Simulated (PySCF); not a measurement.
**AcO: frontier orbitals**

r²SCAN0 at R = 1.963 Å; Ac ANO-RCC-VDZP, O ANO-RCC-VDZP; spin-free X2C with a Gaussian nucleus (PySCF 2.14). State: doublet, about 0.2 electrons in the 5f shell (Mulliken). Only the outer orbitals are listed, counted within each symmetry.

```json
{"spin": "α", "orbital": "16σ", "occ.": "1", "ε (eV)": "-26.15", "on Ac (%)": "40", "main shells (%)": "57 O s, 37 Ac p"}
{"spin": "α", "orbital": "9π", "occ.": "1", "ε (eV)": "-21.80", "on Ac (%)": "99", "main shells (%)": "99 Ac p"}
{"spin": "α", "orbital": "9π", "occ.": "1", "ε (eV)": "-21.80", "on Ac (%)": "99", "main shells (%)": "99 Ac p"}
{"spin": "α", "orbital": "17σ", "occ.": "1", "ε (eV)": "-18.79", "on Ac (%)": "62", "main shells (%)": "56 Ac p, 35 O s"}
{"spin": "α", "orbital": "10π", "occ.": "1", "ε (eV)": "-7.34", "on Ac (%)": "21", "main shells (%)": "78 O p, 17 Ac d"}
{"spin": "α", "orbital": "10π", "occ.": "1", "ε (eV)": "-7.34", "on Ac (%)": "21", "main shells (%)": "78 O p, 17 Ac d"}
{"spin": "α", "orbital": "18σ", "occ.": "1", "ε (eV)": "-6.76", "on Ac (%)": "27", "main shells (%)": "72 O p, 16 Ac d, 9 Ac p"}
{"spin": "α", "orbital": "19σ", "occ.": "1", "ε (eV)": "-4.44", "on Ac (%)": "100", "main shells (%)": "86 Ac s"}
{"spin": "α", "orbital": "5δ", "occ.": "0", "ε (eV)": "-1.32", "on Ac (%)": "100", "main shells (%)": "99 Ac d"}
{"spin": "α", "orbital": "5δ", "occ.": "0", "ε (eV)": "-1.32", "on Ac (%)": "100", "main shells (%)": "99 Ac d"}
{"spin": "α", "orbital": "11π", "occ.": "0", "ε (eV)": "-1.07", "on Ac (%)": "98", "main shells (%)": "76 Ac p, 21 Ac d"}
{"spin": "β", "orbital": "16σ", "occ.": "1", "ε (eV)": "-26.18", "on Ac (%)": "38", "main shells (%)": "58 O s, 36 Ac p"}
{"spin": "β", "orbital": "9π", "occ.": "1", "ε (eV)": "-21.68", "on Ac (%)": "99", "main shells (%)": "99 Ac p"}
{"spin": "β", "orbital": "9π", "occ.": "1", "ε (eV)": "-21.68", "on Ac (%)": "99", "main shells (%)": "99 Ac p"}
{"spin": "β", "orbital": "17σ", "occ.": "1", "ε (eV)": "-18.78", "on Ac (%)": "63", "main shells (%)": "57 Ac p, 34 O s"}
{"spin": "β", "orbital": "10π", "occ.": "1", "ε (eV)": "-7.42", "on Ac (%)": "20", "main shells (%)": "80 O p, 15 Ac d"}
{"spin": "β", "orbital": "10π", "occ.": "1", "ε (eV)": "-7.42", "on Ac (%)": "20", "main shells (%)": "80 O p, 15 Ac d"}
{"spin": "β", "orbital": "18σ", "occ.": "1", "ε (eV)": "-6.83", "on Ac (%)": "25", "main shells (%)": "74 O p, 14 Ac d"}
{"spin": "β", "orbital": "19σ", "occ.": "0", "ε (eV)": "-2.07", "on Ac (%)": "100", "main shells (%)": "88 Ac s"}
{"spin": "β", "orbital": "5δ", "occ.": "0", "ε (eV)": "-0.54", "on Ac (%)": "100", "main shells (%)": "100 Ac d"}
{"spin": "β", "orbital": "5δ", "occ.": "0", "ε (eV)": "-0.54", "on Ac (%)": "100", "main shells (%)": "100 Ac d"}
```

Q: Which are the highest filled and the lowest empty level, where do they sit, and how wide is the gap?

A: Highest filled α 19σ at -4.44 eV (in %: 86 Ac s); lowest empty β 19σ at -2.07 eV (in %: 88 Ac s); the gap at r²SCAN0 is 2.37 eV.

```
bond order (Mayer)                              : 2.04
⟨S²⟩                                            : 0.754
charge on Ac (Mulliken, basis-dependent)        : 0.69
charge on Ac (Löwdin, basis-dependent)          : 0.31
dipole moment (positive dipole means Ac(−)O(+)) : -5.63 D
```

Spin–orbit coupling is left out, which matters for elements this heavy, above all for dissociation energies. With d or f electrons several states lie close, and the lowest PBE0 determinant need not be the measured ground state.
